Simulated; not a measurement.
CH4Cl2OSn, SMILES `C[O][SnH]([Cl])[Cl]`. Charge 0, multiplicity 1. Sn takes the def2 core potential.

```xyz
9

C    -0.1855    1.3174   -0.6724
O     0.6993    0.6853    0.2316
Sn    0.4189   -1.1509    0.7744
Cl   -1.6944   -1.2943    1.7010
Cl    0.3695   -2.4498   -1.1376
H    -1.2073    1.3655   -0.2795
H     0.1740    2.3380   -0.8214
H    -0.2061    0.8131   -1.6450
H     1.6317   -1.6242    1.8490
```

What are the harmonic wavenumbers in cm⁻¹ at PBE0-D4/def2-TZVP (finite differences of forces, unscaled)? (Estimate.)

Computed: 51, 100, 104, 115, 181, 252, 376, 382, 540, 552, 585, 1103, 1178, 1192, 1475, 1493, 1497, 2015, 3014, 3079, 3112.

Is this a minimum?

Yes, all 21 modes are real.

Give the ideal-gas thermochemistry at 298.15 K and 1 bar (rigid rotor, harmonic oscillator; point group Cs, symmetry number 1).

Zero-point energy 134.0 kJ/mol; H(298) − E = 158.0 kJ/mol; entropy 392.6 J/(mol·K), of which translation 176.2, rotation 121.5, vibration 94.9; G(298) − E = 40.9 kJ/mol. Modes under 100 cm⁻¹ are hindered rotations or soft bends, so the harmonic entropy is rough.

And at 400, 500, 600, 800 and 1000 K?


```json
{"T (K)": "400", "H − E (kJ/mol)": "170.0", "S (J/mol/K)": "427.4", "G − E (kJ/mol)": "-0.9"}
{"T (K)": "500", "H − E (kJ/mol)": "183.1", "S (J/mol/K)": "456.5", "G − E (kJ/mol)": "-45.1"}
{"T (K)": "600", "H − E (kJ/mol)": "197.2", "S (J/mol/K)": "482.1", "G − E (kJ/mol)": "-92.1"}
{"T (K)": "800", "H − E (kJ/mol)": "227.7", "S (J/mol/K)": "526.0", "G − E (kJ/mol)": "-193.0"}
{"T (K)": "1000", "H − E (kJ/mol)": "260.8", "S (J/mol/K)": "562.8", "G − E (kJ/mol)": "-302.0"}
```

Wall times of runs on this molecule (9 atoms): PBE0-D4/def2-TZVP relaxation, 42 s; PBE0-D4/def2-TZVP vibrational analysis, 3.1 min. They ran on 4 threads of Arm Neoverse V1. The hosts were shared, and the program was a development build.
